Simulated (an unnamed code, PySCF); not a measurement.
Gas-phase reaction in SMILES: [Cl][Tl] → [Cl][Tl] as triplet, charge 0
Each species is optimised on its own at B3LYP-D3(BJ) (unnamed code; def2-TZVP, def2-SVP for the largest), one conformer. The spin state of an ion or metal species was assumed, not searched.

Wanted: adiabatic triplet-singlet gap (electronic energy difference), in kcal/mol. Correlated levels leave the core frozen; radicals and triplets are spin-unrestricted; no spin-orbit term is included. The frozen core is the preceding noble-gas configuration, with the filled d and f shells of earlier blocks. Elements after Kr use the def2 effective core potentials (scalar-relativistic). CBS(X,Y): correlation extrapolated as X^-3; Hartree-Fock from the larger set.

CCSD(T)/CBS(def2-TZVPPD,def2-QZVPPD) (unnamed code) gives 93.4 kcal/mol.

**Question.** Another calculation gave 94.4 kcal/mol. Which level was it?
A) PBE0/def2-TZVPD (unnamed code)
B) HF/def2-TZVPD (PySCF)
C) SVWN5/def2-TZVPD (unnamed code)

**Answer.** A, PBE0/def2-TZVPD (unnamed code). The others give 99.5 (SVWN5) and 79.7 (HF) kcal/mol.
